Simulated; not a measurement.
Reactions of AlH5SiZn (`[AlH2][SiH2][ZnH]`).

Program: an electronic-structure code. Geometries: PBE0-D4/def2-TZVP. ΔE: electronic, gas phase. CCSD(T)/CBS adds triple-zeta CCSD(T) − MP2 to the extrapolated MP2 energy (def2 sets, frozen cores). This one scheme is used for every species, atoms too. Functionals use def2-TZVPP. Open shells (•) are unrestricted, without spin–orbit coupling. Spin–orbit coupling would lower the free atoms: a little for Al, Si. def2 core potentials past Kr. For Te outer-core shells are correlated without core-valence functions, so the limit isn't a true one: a few kJ/mol of doubt a bond, and 10 to 20 or more in all where bonds break to atoms. Scalar relativity is left out up to krypton. One conformer a species, not always the lowest. Close contacts that the SMILES don't draw, and that count in the energies: Al···Te 2.86 Å in `O=C[Te][SiH2][AlH2]`.

```json
{"reaction": "`[AlH2][SiH2][ZnH]` + `O=C[TeH]` → `O=C[Te][SiH2][AlH2]` + `[ZnH2]`", "PBE-D4 (kcal/mol)": "-11.4", "MP2/CBS(def2) (kcal/mol)": "-15.1", "PBE0-D4 (kcal/mol)": "-11.2", "CCSD(T)/CBS(def2) (kcal/mol)": "-11.9"}
{"reaction": "`[AlH2][SiH2][ZnH]` + H₂ → `[ZnH2]` + `[AlH2][SiH3]`", "PBE-D4 (kcal/mol)": "7.8", "MP2/CBS(def2) (kcal/mol)": "6.7", "PBE0-D4 (kcal/mol)": "6.5", "CCSD(T)/CBS(def2) (kcal/mol)": "5.6"}
{"reaction": "`[AlH2][SiH2][ZnH]` + CH₃OH → `CO[SiH2][AlH2]` + `[ZnH2]`", "PBE-D4 (kcal/mol)": "-4.3", "MP2/CBS(def2) (kcal/mol)": "-9.0", "PBE0-D4 (kcal/mol)": "-5.2", "CCSD(T)/CBS(def2) (kcal/mol)": "-8.1"}
{"reaction": "`[AlH2][SiH2][ZnH]` + `BCCBC` → `BC[CH2][ZnH]` + `CB[SiH2][AlH2]`", "PBE-D4 (kcal/mol)": "16.7", "MP2/CBS(def2) (kcal/mol)": "17.5", "PBE0-D4 (kcal/mol)": "18.0", "CCSD(T)/CBS(def2) (kcal/mol)": "17.6"}
{"reaction": "`[AlH2][SiH2][ZnH]` + `BNC` → `B[N](C)[ZnH]` + `[AlH2][SiH3]`", "PBE-D4 (kcal/mol)": "7.8", "MP2/CBS(def2) (kcal/mol)": "2.8", "PBE0-D4 (kcal/mol)": "7.7", "CCSD(T)/CBS(def2) (kcal/mol)": "4.1"}
{"reaction": "`[AlH2][SiH2][ZnH]` + `N=CO` → `O/C=[N]/[ZnH]` + `[AlH2][SiH3]`", "PBE-D4 (kcal/mol)": "4.9", "MP2/CBS(def2) (kcal/mol)": "0.2", "PBE0-D4 (kcal/mol)": "5.2", "CCSD(T)/CBS(def2) (kcal/mol)": "2.3"}
{"reaction": "`[AlH2][SiH2][ZnH]` + `CB(C)O[SiH3]` → `C[B](C)[ZnH]` + `[AlH2][SiH2]O[SiH3]`", "PBE-D4 (kcal/mol)": "31.7", "MP2/CBS(def2) (kcal/mol)": "28.4", "PBE0-D4 (kcal/mol)": "31.7", "CCSD(T)/CBS(def2) (kcal/mol)": "29.1"}
{"reaction": "`[AlH2][SiH2][ZnH]` + `ClCCl` → `Cl[CH2][ZnH]` + `[AlH2][SiH2]Cl`", "PBE-D4 (kcal/mol)": "-20.3", "MP2/CBS(def2) (kcal/mol)": "-27.2", "PBE0-D4 (kcal/mol)": "-21.8", "CCSD(T)/CBS(def2) (kcal/mol)": "-25.1"}
{"reaction": "`[AlH2][SiH2][ZnH]` → Al• + 5 H• + Si• + Zn (atom)", "PBE-D4 (kcal/mol)": "418.9", "MP2/CBS(def2) (kcal/mol)": "421.4", "PBE0-D4 (kcal/mol)": "421.1", "CCSD(T)/CBS(def2) (kcal/mol)": "427.4"}
{"reaction": "`[AlH2][SiH2][ZnH]` + `B[SiH2]O` → `O[SiH2][BH][ZnH]` + `[AlH2][SiH3]`", "PBE-D4 (kcal/mol)": "10.8", "MP2/CBS(def2) (kcal/mol)": "10.4", "PBE0-D4 (kcal/mol)": "11.0", "CCSD(T)/CBS(def2) (kcal/mol)": "9.9"}
```

Largest T1 diagnostic: 0.018, for Al•.

Wall-clock times of runs on species here (2 to 15 atoms): PBE-D4/def2-TZVPP single point (23 runs), 0.1 to 5 s each; PBE0-D4/def2-TZVPP single point (23 runs), 0.05 to 6 s each; PBE0-D4/def2-TZVP relaxation (23 runs), 0.15 s to 5 min each; CCSD(T)/def2-TZVPP single point (15 runs), 0.1 s to 14 min each; PBE0-D4/def2-TZVP vibrational analysis (19 runs), 0.15 s to 5.7 min each. They ran on 2 to 4 threads of various AMD EPYC, Arm Neoverse and Intel Xeon processors (where recorded). Some hosts were shared, and the program was a development build.
